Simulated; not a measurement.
The gradient vanishes at this geometry of [Si(O)H]+.

```xyz
3

Si    -0.0022     0.0000    -0.0001
O      1.5044     0.0000     0.0178
H     -1.5022     0.0000    -0.0177
```
Charge +1, spin multiplicity 1.

### Question
Minimum or saddle, according to PBE-D3(BJ)/def2-TZVP, restricted?

### Answer
Minimum. Modes (cm⁻¹): 411, 411, 1251, 2134. The finite-difference Hessian keeps the D3 coordination weights fixed.
